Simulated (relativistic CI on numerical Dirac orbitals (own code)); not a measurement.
Hs²⁴⁺: computed level list

These numbers are calculated, not measured: Dirac-Coulomb-Breit CI, KLI orbitals optimised for each configuration, model QED, unscaled Slater integrals (own radial code, finite nucleus).

CI space (outside the closed core [Xe] 4f14 5d10): 5f4.6s2, 5f6, 5f5.6s, 5f4.6s.6p, 5f3.6s2.6p, 5f5.6p, 5f3.6s2.5g, 5f3.6s.6p2, 5f3.6s2.6d, 5f2.6s2.6p.6d, 5f3.6s2.7s, 5f3.6s2.7d, 5f3.6s2.8s, 5f2.6s2.6p2, 5f2.6s.6p3, 5f.6s2.6p3, 5f.6s2.5g.6p2, 5f.6s2.6p2.6d, 5f.6s2.6p2.7s. Double excitations out of closed p, d and f shells are left out; levels of such configurations are missing from the list, as are those of other unlisted configurations, and high levels can miss mixing partners.

The lowest level is 5f4.6s2 5I_4, with 52 % of that term; Hund's rules for 5f4.6s2 give 5I with J = 4, in agreement.

| No. | Configuration | Term | J | E (eV) | % | Next component (%) | jj configuration (%) |
| --- | --- | --- | --- | --- | --- | --- | --- |
| 1 | 5f4.6s2 | 5I | 4 | 0.0000 | 52 | 34 3H | 5f5/2^4 (87) |
| 2 | 5f4.6s2 | 3F | 2 | 2.6382 | 34 | 18 3D | 5f5/2^4 (95) |
| 3 | 5f4.6s2 | 5I | 5 | 4.3104 | 77 | 19 3H | 5f5/2^3 5f7/2 (92) |
| 4 | 5f4.6s2 | 5I | 4 | 6.0873 | 28 | 23 3G | 5f5/2^3 5f7/2 (84) |
| 5 | 5f4.6s2 | 5F | 1 | 6.3750 | 65 | 30 3D | 5f5/2^3 5f7/2 (96) |
| 6 | 5f4.6s2 | 5I | 6 | 6.4018 | 49 | 33 3K | 5f5/2^3 5f7/2 (78) |
| 7 | 5f4.6s2 | 3K | 7 | 7.1630 | 37 | 30 3L | 5f5/2^3 5f7/2 (87) |
| 8 | 5f4.6s2 | 3G | 3 | 7.1678 | 37 | 36 5F | 5f5/2^3 5f7/2 (96) |
| 9 | 5f4.6s2 | 5G | 2 | 7.3630 | 44 | 15 5F | 5f5/2^3 5f7/2 (95) |
| 10 | 5f4.6s2 | 5G | 3 | 7.6245 | 46 | 24 3F | 5f5/2^3 5f7/2 (97) |
| 11 | 5f4.6s2 | 3M | 8 | 7.6307 | 28 | 25 3K | 5f5/2^3 5f7/2 (93) |
| 12 | 5f4.6s2 | 3P | 0 | 7.7695 | 53 | 37 5D | 5f5/2^4 (91) |
| 13 | 5f5.6s | 7H° | 2 | 7.8403 | 40 | 37 5G° | 5f5/2^5 6s (75) |
| 14 | 5f4.6s2 | 3P | 2 | 8.1649 | 30 | 29 5S | 5f5/2^3 5f7/2 (88) |
| 15 | 5f5.6s | 7H° | 3 | 9.0536 | 27 | 25 5G° | 5f5/2^5 6s (71) |
| 16 | 5f4.6s2 | 3G | 5 | 9.1285 | 27 | 19 3I | 5f5/2^3 5f7/2 (84) |
| 17 | 5f4.6s2 | 5F | 4 | 10.3083 | 32 | 20 3F | 5f5/2^3 5f7/2 (70) |
| 18 | 5f4.6s2 | 3K | 6 | 10.4125 | 44 | 43 5I | 5f5/2^2 5f7/2^2 (83) |
| 19 | 5f4.6s2 | 5I | 7 | 11.3878 | 53 | 39 3L | 5f5/2^2 5f7/2^2 (79) |
| 20 | 5f4.6s2 | 5D | 1 | 11.6062 | 68 | 31 3P | 5f5/2^3 5f7/2 (93) |
| 21 | 5f4.6s2 | 5G | 4 | 11.9836 | 24 | 20 3F | 5f5/2^3 5f7/2 (68) |
| 22 | 5f5.6s | 7H° | 4 | 12.0265 | 56 | 23 5G° | 5f5/2^4 5f7/2 6s (76) |
| 23 | 5f4.6s2 | 3M | 8 | 12.0732 | 39 | 37 5I | 5f5/2^2 5f7/2^2 (84) |
| 24 | 5f5.6s | 7H° | 3 | 12.3239 | 39 | 12 7F° | 5f5/2^4 5f7/2 6s (63) |
| 25 | 5f5.6s | 7F° | 2 | 12.3599 | 36 | 21 5F° | 5f5/2^4 5f7/2 6s (78) |
| 26 | 5f4.6s2 | 3H | 4 | 12.3909 | 30 | 27 5G | 5f5/2^2 5f7/2^2 (90) |
| 27 | 5f4.6s2 | 5F | 2 | 12.5803 | 41 | 24 1D | 5f5/2^2 5f7/2^2 (85) |
| 28 | 5f5.6s | 7F° | 1 | 12.6329 | 53 | 21 5F° | 5f5/2^4 5f7/2 6s (82) |
| 29 | 5f4.6s2 | 5G | 5 | 12.7159 | 36 | 22 3G | 5f5/2^2 5f7/2^2 (57) |
| 30 | 5f4.6s2 | 3G | 3 | 12.7843 | 39 | 27 5G | 5f5/2^2 5f7/2^2 (91) |

Energies count from the lowest computed level; ° marks odd parity. Filled j subshells are mostly left out of the jj labels.

The mean weight of the leading LS term, summed over parents, in these 30 levels is 42 %, and that of the leading jj configuration (from the same eigenvectors) 84 %, so jj coupling describes them better and the LS labels are nominal.

At this charge transitions that keep the count of f electrons are usually good to a few per cent. Terms inside the open d or f shell come out 10 to 20 % too wide with unscaled integrals. Levels that differ in their count of f electrons can be misplaced by several ten thousand cm⁻¹, since the correlation energy of f electrons is missing or only estimated; rates across such gaps can be off by orders of magnitude.

LS names give the leading component of a level, which can be under half, so a name can repeat, a term be missing and a line seem to break the LS rules.

The calculation behind this took 10 s of wall time on one thread of Intel Xeon Platinum 8375C (Ice Lake). The host was shared with other jobs.
